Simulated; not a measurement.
The gradient vanishes at this geometry of SiHF (point group Cs).

```xyz
3

Si     0.0040    -0.0313     0.5625
H     -0.8057    -1.0052    -0.2290
F      0.8017     1.0366    -0.3335
```
Charge 0, spin multiplicity 3.

Q: A frequency calculation with PBE0/def2-TZVP, unrestricted follows. What does it show?

A: Minimum. Harmonic wavenumbers (cm⁻¹): 668, 876, 2130. At this level the state lies 33.0 kcal/mol above the end found at multiplicity 1. At this point <S²> = 2.00.
